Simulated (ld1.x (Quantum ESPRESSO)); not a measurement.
manganese TM: all-electron and pseudo phase curves

| Quantity | Value |
| --- | --- |
| Element | manganese (Mn) |
| Generator | ld1.x (Quantum ESPRESSO) 7.5 |
| Type | norm-conserving Troullier–Martins (Kleinman–Bylander form) |
| Functional | PBE |
| Relativity | scalar-relativistic |
| Frozen core | [Ne] |
| Valence charge | 15 |
| Reference configuration | 3s2 3p6 3d5 4s1.5 4p0.5 |
| Partial waves | 3s (bound): rc 1.05 bohr; 3p (bound): rc 1.35 bohr; 3d (bound): rc 1.30 bohr |
| Local potential | all-electron potential smoothed inside 0.80 bohr (lloc = -1) |
| Core correction | a·sin(br)/r model core inside 0.85 bohr |

Occupied shells without a wave of their own: 4p, 4s. They enter only through the test configuration that unscreens the potential, and ld1.x also counts them in the model core charge.

The phase is arctan(r·u′/u) with u = r·R(r), unwrapped; energies in Ry, scanned from -8 to 5 Ry. A pole is an energy at which the radial function vanishes at the test radius. The pseudo phase is shifted by a multiple of π to meet the all-electron one at the reference energy, and phase errors are pseudo minus all-electron; the curves can meet again beyond the range given. Levels narrower than the energy grid can be missing from the lists of poles.

Q: For each channel, where are the poles, and over which energies does the pseudopotential scatter like the atom?

A:

| channel | radius (bohr) | reference energy (Ry) | poles, all-electron | poles, pseudo | unbroken range about the reference energy with phases within 0.05 rad | phase error 1 Ry above the reference energy (rad) |
| --- | --- | --- | --- | --- | --- | --- |
| s | 1.49 | -6.37 | -5.51 | -5.52 | below 0.3 | -0.001 |
| p | 1.49 | -4.07 | -2.97 | -2.97 | below 3.8 | -0.000 |
| d | 1.49 | -0.56 | 0.98 | 1.00 | the whole range | +0.002 |

ld1.x takes every shell without a wave as core, so the model core holds the 4p, 4s electrons as well and exchange and correlation see them twice. This cancels in the reference configuration, but the file is broken for other ones, and its errors say nothing about a proper core correction.

Phases in the p channel:

```csv
E (Ry),all-electron,pseudo
-8.00,1.250,1.250
-7.52,1.224,1.223
-7.04,1.189,1.188
-6.56,1.138,1.137
-6.08,1.058,1.057
-5.60,0.910,0.908
-5.12,0.561,0.559
-4.64,-0.325,-0.327
-4.16,-1.103,-1.103
-3.68,-1.396,-1.396
-3.20,-1.530,-1.530
-2.72,-1.607,-1.607
-2.24,-1.659,-1.660
-1.76,-1.699,-1.701
-1.28,-1.733,-1.735
-0.80,-1.763,-1.766
-0.32,-1.792,-1.795
0.16,-1.821,-1.825
0.64,-1.852,-1.857
1.12,-1.886,-1.893
1.60,-1.923,-1.933
2.08,-1.968,-1.981
2.56,-2.022,-2.040
3.04,-2.089,-2.116
3.52,-2.176,-2.216
4.00,-2.293,-2.356
4.48,-2.456,-2.554
4.96,-2.683,-2.832
```

The run behind this took 2.7 s on one thread (processor not recorded).
